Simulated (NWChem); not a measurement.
Molecule: C2H6O2Si; SMILES O1C[C@H](O)[SiH2]1

```xyz
11

O      0.2669    -1.9320     0.3317
C      0.0249    -0.8108    -0.4785
C     -1.2844    -0.1019    -0.0625
O     -0.8442     1.2256     0.2627
Si     0.7888     0.8827    -0.0114
H      1.1329    -2.2876     0.1095
H      0.0277    -1.0659    -1.5557
H     -2.0471    -0.0637    -0.8586
H     -1.7135    -0.6103     0.8180
H      1.4068     1.7420    -1.0667
H      1.6567     0.9071     1.2043
```
Atoms are numbered in this order, from 1.

Level: PBE0/def2-SVP (NWChem), optimised geometry, unscaled harmonic frequencies. 

Task: List the harmonic frequencies with IR intensities, and the thermochemistry.

Result: 
```tsv
frequency (cm⁻¹)	IR intensity (km/mol)
75	1.7
238	21.1
273	122.4
398	3.6
540	20.2
566	15.3
661	25.0
720	24.8
815	75.1
861	100.9
905	23.7
980	191.2
1002	32.5
1057	107.7
1150	11.2
1174	24.9
1219	6.0
1257	80.1
1331	2.7
1398	1.8
1487	2.1
2226	144.7
2233	152.0
3031	28.9
3055	49.7
3121	23.2
3893	48.4
```

```
Quantity                                                                           Result
-----------------------------------------------------------------------  ----------------
zero-point energy                                                           51.0 kcal/mol
thermal correction to the enthalpy at 298.15 K (with zero-point energy)     55.2 kcal/mol
heat capacity Cv                                                         20.8 cal/(mol K)
entropy at 298.15 K and 1 atm (symmetry number 1)                        76.4 cal/(mol K)
dipole moment                                                                      2.57 D
```

Rigid rotor and harmonic oscillator; modes under 100 cm⁻¹ make the entropy uncertain.
